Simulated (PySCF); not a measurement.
Isomers of C6H14O2Si.

All values: PBE0/pcSseg-1 (PySCF) at GFN2-xTB geometries, gas phase, one conformer each.

Question: Rank by the highest Hirshfeld charge on any atom, lowest value first.
A. `[CH3:1][O:2][C@@H:3]1[CH2:4][C@@H:5]([C@@H:6]([CH3:7])[OH:8])[SiH2:9]1` with C1–O2–C3–C4 178°, C4–C5–C6–C7 180°, C5–C6–O8–H -59°
B. `[CH3:1][O:2][C@H:3]([O:4][CH:5]1[CH2:6][CH2:7]1)[SiH2:8][CH3:9]` with C1–O2–C3–O4 -83°, O2–C3–O4–C5 80°, C3–O4–C5–C6 -110°, O2–C3–Si8–C9 59°
C. `[CH3:1][C:2]([CH3:3])([CH3:4])[C:5](=[O:6])[CH2:7][SiH2:8][OH:9]` with C2–C5–C7–Si8 114°, C5–C7–Si8–O9 43°, C7–Si8–O9–H -11°
D. `[CH3:1][CH:2]([CH3:3])[C@@H:4]([CH3:5])[SiH2:6][O:7][CH:8]=[O:9]` with C1–C2–C4–C5 64°, C2–C4–Si6–O7 32°, C4–Si6–O7–C8 62°, Si6–O7–C8–O9 2°
E. `[CH3:1][Si@H:2]([O:3][CH:4]=[O:5])[C:6]([CH3:7])([CH3:8])[CH3:9]` with C1–Si2–O3–C4 63°, Si2–O3–C4–O5 2°
F. `[CH3:1][O:2][CH2:3][C@@H:4]1[O:5][CH2:6][CH2:7][CH2:8][SiH2:9]1` with C1–O2–C3–C4 170°, O2–C3–C4–O5 93°, C3–C4–O5–C6 -68°, C4–O5–C6–C7 -74°, O5–C6–C7–C8 73°, C6–C7–C8–Si9 -54°

Answer: F (+0.311 e), A (+0.323 e), B (+0.333 e), D (+0.399 e), C (+0.413 e), E (+0.427 e).

Question: Rank by HOMO–LUMO gap, lowest first.
A. `[CH3:1][O:2][C@H:3]([O:4][CH:5]1[CH2:6][CH2:7]1)[SiH2:8][CH3:9]` with C1–O2–C3–O4 -83°, O2–C3–O4–C5 80°, C3–O4–C5–C6 -110°, O2–C3–Si8–C9 59°
B. `[CH3:1][O:2][C@@H:3]1[CH2:4][C@@H:5]([C@@H:6]([CH3:7])[OH:8])[SiH2:9]1` with C1–O2–C3–C4 178°, C4–C5–C6–C7 180°, C5–C6–O8–H -59°
C. `[CH3:1][C:2]([CH3:3])([CH3:4])[SiH:5]1[O:6][CH2:7][CH2:8][O:9]1` with C2–Si5–O6–C7 -138°, Si5–O6–C7–C8 24°, O6–C7–C8–O9 -20°, C7–C8–O9–Si5 8°
D. `[CH3:1][O:2][CH2:3][C@@H:4]1[O:5][CH2:6][CH2:7][CH2:8][SiH2:9]1` with C1–O2–C3–C4 170°, O2–C3–C4–O5 93°, C3–C4–O5–C6 -68°, C4–O5–C6–C7 -74°, O5–C6–C7–C8 73°, C6–C7–C8–Si9 -54°
E. `[CH3:1][C:2]([CH3:3])([CH3:4])[C:5](=[O:6])[CH2:7][SiH2:8][OH:9]` with C2–C5–C7–Si8 114°, C5–C7–Si8–O9 43°, C7–Si8–O9–H -11°
F. `[CH3:1][Si@H:2]([O:3][CH:4]=[O:5])[C:6]([CH3:7])([CH3:8])[CH3:9]` with C1–Si2–O3–C4 63°, Si2–O3–C4–O5 2°

Answer: E (6.61 eV), B (6.76 eV), D (7.92 eV), F (8.08 eV), A (8.38 eV), C (8.75 eV).

Question: Rank by HOMO energy, lowest first.
A. `[CH3:1][CH:2]([CH3:3])[C@@H:4]([CH3:5])[SiH2:6][O:7][CH:8]=[O:9]` with C1–C2–C4–C5 64°, C2–C4–Si6–O7 32°, C4–Si6–O7–C8 62°, Si6–O7–C8–O9 2°
B. `[CH3:1][O:2][C@@H:3]1[CH2:4][C@@H:5]([C@@H:6]([CH3:7])[OH:8])[SiH2:9]1` with C1–O2–C3–C4 178°, C4–C5–C6–C7 180°, C5–C6–O8–H -59°
C. `[CH3:1][Si@H:2]([O:3][CH:4]=[O:5])[C:6]([CH3:7])([CH3:8])[CH3:9]` with C1–Si2–O3–C4 63°, Si2–O3–C4–O5 2°
D. `[CH3:1][O:2][CH2:3][C@@H:4]1[CH2:5][CH2:6][CH2:7][O:8][SiH2:9]1` with C1–O2–C3–C4 -175°, O2–C3–C4–C5 172°, C3–C4–C5–C6 -178°, C4–C5–C6–C7 69°, C5–C6–C7–O8 -61°, C6–C7–O8–Si9 46°
E. `[CH3:1][O:2][C@H:3]([O:4][CH:5]1[CH2:6][CH2:7]1)[SiH2:8][CH3:9]` with C1–O2–C3–O4 -83°, O2–C3–O4–C5 80°, C3–O4–C5–C6 -110°, O2–C3–Si8–C9 59°
F. `[CH3:1][C:2]([CH3:3])([CH3:4])[SiH:5]1[O:6][CH2:7][CH2:8][O:9]1` with C2–Si5–O6–C7 -138°, Si5–O6–C7–C8 24°, O6–C7–C8–O9 -20°, C7–C8–O9–Si5 8°

Answer: A (-8.18 eV), C (-8.00 eV), F (-7.55 eV), D (-7.37 eV), E (-7.09 eV), B (-6.68 eV).

All values together:

```json
{"SMILES": "CC(C)(C)[SiH]1OCCO1", "μ (D)": "0.79", "HOMO (eV)": "-7.55", "LUMO (eV)": "1.20", "lowest IAO charge (e)": "-0.649 (O)", "highest IAO charge (e)": "+1.303 (Si)", "lowest Hirshfeld charge (e)": "-0.242 (O)", "highest Hirshfeld charge (e)": "+0.461 (Si)"}
{"SMILES": "CC(C)[C@@H](C)[SiH2]OC=O", "μ (D)": "1.78", "HOMO (eV)": "-8.18", "LUMO (eV)": "-0.04", "lowest IAO charge (e)": "-0.568 (O)", "highest IAO charge (e)": "+0.947 (Si)", "lowest Hirshfeld charge (e)": "-0.249 (O)", "highest Hirshfeld charge (e)": "+0.399 (Si)"}
{"SMILES": "CC(C)(C)C(=O)C[SiH2]O", "μ (D)": "3.48", "HOMO (eV)": "-7.40", "LUMO (eV)": "-0.79", "lowest IAO charge (e)": "-0.805 (O)", "highest IAO charge (e)": "+1.046 (Si)", "lowest Hirshfeld charge (e)": "-0.318 (O)", "highest Hirshfeld charge (e)": "+0.413 (Si)"}
{"SMILES": "C[Si@H](OC=O)C(C)(C)C", "μ (D)": "2.27", "HOMO (eV)": "-8.00", "LUMO (eV)": "0.08", "lowest IAO charge (e)": "-0.732 (C)", "highest IAO charge (e)": "+1.090 (Si)", "lowest Hirshfeld charge (e)": "-0.249 (O)", "highest Hirshfeld charge (e)": "+0.427 (Si)"}
{"SMILES": "CO[C@@H]1C[C@@H]([C@@H](C)O)[SiH2]1", "μ (D)": "1.62", "HOMO (eV)": "-6.68", "LUMO (eV)": "0.09", "lowest IAO charge (e)": "-0.550 (O)", "highest IAO charge (e)": "+0.666 (Si)", "lowest Hirshfeld charge (e)": "-0.222 (O)", "highest Hirshfeld charge (e)": "+0.323 (Si)"}
{"SMILES": "COC[C@@H]1OCCC[SiH2]1", "μ (D)": "2.30", "HOMO (eV)": "-6.66", "LUMO (eV)": "1.26", "lowest IAO charge (e)": "-0.533 (C)", "highest IAO charge (e)": "+0.726 (Si)", "lowest Hirshfeld charge (e)": "-0.163 (C)", "highest Hirshfeld charge (e)": "+0.311 (Si)"}
{"SMILES": "CO[C@H](OC1CC1)[SiH2]C", "μ (D)": "1.95", "HOMO (eV)": "-7.09", "LUMO (eV)": "1.29", "lowest IAO charge (e)": "-0.712 (C)", "highest IAO charge (e)": "+0.794 (Si)", "lowest Hirshfeld charge (e)": "-0.210 (C)", "highest Hirshfeld charge (e)": "+0.333 (Si)"}
{"SMILES": "CCO[C@@H]1CC[Si@H](O)C1", "μ (D)": "2.32", "HOMO (eV)": "-7.41", "LUMO (eV)": "1.02", "lowest IAO charge (e)": "-0.785 (O)", "highest IAO charge (e)": "+1.129 (Si)", "lowest Hirshfeld charge (e)": "-0.314 (O)", "highest Hirshfeld charge (e)": "+0.415 (Si)"}
{"SMILES": "COC[C@@H]1CCCO[SiH2]1", "μ (D)": "2.72", "HOMO (eV)": "-7.37", "LUMO (eV)": "1.07", "lowest IAO charge (e)": "-0.652 (O)", "highest IAO charge (e)": "+0.998 (Si)", "lowest Hirshfeld charge (e)": "-0.236 (O)", "highest Hirshfeld charge (e)": "+0.380 (Si)"}
{"SMILES": "C[Si@H](C=O)OC(C)(C)C", "μ (D)": "1.49", "HOMO (eV)": "-6.73", "LUMO (eV)": "-1.36", "lowest IAO charge (e)": "-0.731 (C)", "highest IAO charge (e)": "+1.096 (Si)", "lowest Hirshfeld charge (e)": "-0.214 (C)", "highest Hirshfeld charge (e)": "+0.419 (Si)"}
```

Conformers: `[CH3:1][C:2]([CH3:3])([CH3:4])[SiH:5]1[O:6][CH2:7][CH2:8][O:9]1` with C2–Si5–O6–C7 -138°, Si5–O6–C7–C8 24°, O6–C7–C8–O9 -20°, C7–C8–O9–Si5 8°; `[CH3:1][CH:2]([CH3:3])[C@@H:4]([CH3:5])[SiH2:6][O:7][CH:8]=[O:9]` with C1–C2–C4–C5 64°, C2–C4–Si6–O7 32°, C4–Si6–O7–C8 62°, Si6–O7–C8–O9 2°; `[CH3:1][C:2]([CH3:3])([CH3:4])[C:5](=[O:6])[CH2:7][SiH2:8][OH:9]` with C2–C5–C7–Si8 114°, C5–C7–Si8–O9 43°, C7–Si8–O9–H -11°; `[CH3:1][Si@H:2]([O:3][CH:4]=[O:5])[C:6]([CH3:7])([CH3:8])[CH3:9]` with C1–Si2–O3–C4 63°, Si2–O3–C4–O5 2°; `[CH3:1][O:2][C@@H:3]1[CH2:4][C@@H:5]([C@@H:6]([CH3:7])[OH:8])[SiH2:9]1` with C1–O2–C3–C4 178°, C4–C5–C6–C7 180°, C5–C6–O8–H -59°; `[CH3:1][O:2][CH2:3][C@@H:4]1[O:5][CH2:6][CH2:7][CH2:8][SiH2:9]1` with C1–O2–C3–C4 170°, O2–C3–C4–O5 93°, C3–C4–O5–C6 -68°, C4–O5–C6–C7 -74°, O5–C6–C7–C8 73°, C6–C7–C8–Si9 -54°; `[CH3:1][O:2][C@H:3]([O:4][CH:5]1[CH2:6][CH2:7]1)[SiH2:8][CH3:9]` with C1–O2–C3–O4 -83°, O2–C3–O4–C5 80°, C3–O4–C5–C6 -110°, O2–C3–Si8–C9 59°; `[CH3:1][CH2:2][O:3][C@@H:4]1[CH2:5][CH2:6][Si@H:7]([OH:8])[CH2:9]1` with C1–C2–O3–C4 174°, C2–O3–C4–C5 -164°, C6–Si7–O8–H -51°, O3–C4–C5–C6 -66°, C4–C5–C6–Si7 -28°, C5–C6–Si7–O8 117°, C6–Si7–C9–C4 28°; `[CH3:1][O:2][CH2:3][C@@H:4]1[CH2:5][CH2:6][CH2:7][O:8][SiH2:9]1` with C1–O2–C3–C4 -175°, O2–C3–C4–C5 172°, C3–C4–C5–C6 -178°, C4–C5–C6–C7 69°, C5–C6–C7–O8 -61°, C6–C7–O8–Si9 46°; `[CH3:1][Si@H:2]([CH:3]=[O:4])[O:5][C:6]([CH3:7])([CH3:8])[CH3:9]` with C1–Si2–C3–O4 -136°, C1–Si2–O5–C6 165°.

Timing: 10 timed runs behind this (PBE0/pcSseg-1 NMR shielding; inputs of 23 atoms) took 37 s to 1.9 min of wall time each (median 94 s), on one thread of various Arm Neoverse processors. The hosts were shared with other jobs.
